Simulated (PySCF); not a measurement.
H₄BeOSSi, singlet, geometry from GFN2-xTB (such geometries of metal compounds can be far from the true shape).

PySCF was given this input:
```python
from pyscf import gto, scf, dft, tdscf

mol = gto.M(
    atom='''
Be    0.261360    0.289410    0.544845
S     0.913926    1.191009    2.101077
H     2.010026    0.502327    2.345815
O    -0.270106   -0.319956   -0.587631
Si   -0.886972   -1.037027   -1.910789
H    -2.297286   -1.271748   -1.613168
H    -0.122589   -2.272119   -2.070136
H    -0.679950   -0.094224   -3.007034
''',
    basis='6-31+g*',
    charge=0,
    spin=0,
    verbose=4,
)

mf = dft.RKS(mol)
mf.xc = 'wb97x'
mf.kernel()
td = mf.TDA()
td.nstates = 5
td.kernel()
td.analyze()
```

What does this run give for the dipole moment, number of basis functions, HOMO energy, lowest excitation energy found, excitation energies found?


```
Item                                                     Result
------------------------------  -------------------------------
dipole moment                                            1.95 D
number of basis functions                                    88
HOMO energy                                            -9.82 eV
lowest excitation energy found                          6.09 eV
excitation energies found       6.09, 6.39, 7.57, 7.59, 7.67 eV
```

Roughly what does it cost on one core?

around 2.8 core-minutes (rough).
